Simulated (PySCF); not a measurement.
The dipole of `C=CCc1coc(F)c1O` from its density and from atomic charges.

Coordinates (GFN2-xTB, Å) and charges (e) from the PBE0/pcSseg-1 density (PySCF):

```csv
atom,x,y,z,Mulliken,IAO,Hirshfeld,ESP-fitted
C1,2.946,-0.430,0.248,-0.1539,-0.3289,-0.1102,-0.5608
C2,1.701,-0.811,0.040,-0.2098,-0.1212,-0.0360,-0.0170
C3,0.767,-0.156,-0.935,-0.0447,-0.2694,-0.0656,-0.1928
C4,-0.421,0.400,-0.218,-0.3467,-0.0628,-0.0356,+0.0054
C5,-0.526,1.562,0.483,+0.2264,-0.0120,-0.0047,-0.2368
O6,-1.756,1.706,1.023,-0.3654,-0.2370,-0.0743,-0.1473
C7,-2.443,0.613,0.661,+0.5134,+0.3565,+0.1002,+0.2650
F8,-3.712,0.510,1.075,-0.2627,-0.2496,-0.0842,-0.1566
C9,-1.697,-0.237,-0.097,+0.0865,+0.0987,+0.0171,+0.0451
O10,-2.036,-1.427,-0.652,-0.3858,-0.4788,-0.1863,-0.4951
H11,3.585,-0.927,0.958,+0.1169,+0.1525,+0.0457,+0.2021
H12,3.385,0.394,-0.291,+0.1051,+0.1410,+0.0421,+0.2270
H13,1.278,-1.639,0.593,+0.1095,+0.1477,+0.0447,+0.1435
H14,0.411,-0.901,-1.649,+0.1454,+0.1638,+0.0491,+0.1427
H15,1.284,0.641,-1.470,+0.1272,+0.1500,+0.0485,+0.1096
H16,0.180,2.346,0.664,+0.0952,+0.1754,+0.0650,+0.2419
H17,-2.954,-1.633,-0.442,+0.2434,+0.3741,+0.1848,+0.4240
```

Task: Form Σ q r in debye for every column and set it beside the full dipole.

Result: The full density gives (0.37, -0.35, -0.45) D, 0.68 D in size; dipole vectors point from the negative to the positive end.

| scheme | μx | μy | μz | size (D) | share of the full size (%) | angle to the full dipole (°) |
| --- | --- | --- | --- | --- | --- | --- |
| Mulliken | 2.98 | 0.36 | -1.05 | 3.18 | 465 | 48 |
| IAO | 1.58 | 0.03 | -0.70 | 1.73 | 253 | 41 |
| Hirshfeld | 0.20 | -0.21 | -0.36 | 0.46 | 68 | 11 |
| ESP-fitted | 0.40 | -0.35 | -0.54 | 0.75 | 111 | 4 |

Task: Which set comes closest?

Result: Length of the difference vector: ESP-fitted 0.09 D, Hirshfeld 0.24 D, IAO 1.29 D, Mulliken 2.76 D. Closest: ESP-fitted. 

Task: What is left for the Hirshfeld atoms' own dipoles?

Result: The shares of the density sum to the whole, so what Σ q r misses lies in dipoles about the nuclei. The atomic dipoles sum to (0.37, -0.35, -0.45) − (0.20, -0.21, -0.36) = (0.17, -0.14, -0.09) D, 0.24 D in size.

Task: With the origin at the mean of the coordinates, (0.000, 0.001, -0.001) Å, which are the largest single terms, by size, of the Hirshfeld dipole along the direction of the full one?

Result: F8 +1.21, C7 -1.01, O6 +0.90, C1 -0.88, H16 -0.48 D; all 17 atoms together +0.45 D. The single terms depend on the origin, their sum doesn't.

Task: Give the size of the full dipole in other units.

Result: 0.68 D = 0.269 au = 0.142 e·Å = 2.28 × 10⁻³⁰ C·m.

One conformer (not necessarily the lowest) at the GFN2-xTB geometry, without solvent, vibrations or thermal averaging.

Conformer computed: `[CH2:1]=[CH:2][CH2:3][c:4]1[cH:5][o:6][c:7]([F:8])[c:9]1[OH:10]`: C1–C2–C3–C4 -119°, C2–C3–C4–C5 80°, H–O10–C9–C7 1°.

Time and hardware: the PBE0/pcSseg-1 NMR shielding run behind this (17 atoms in its input) took 36 s (wall time) on one thread (processor not recorded).
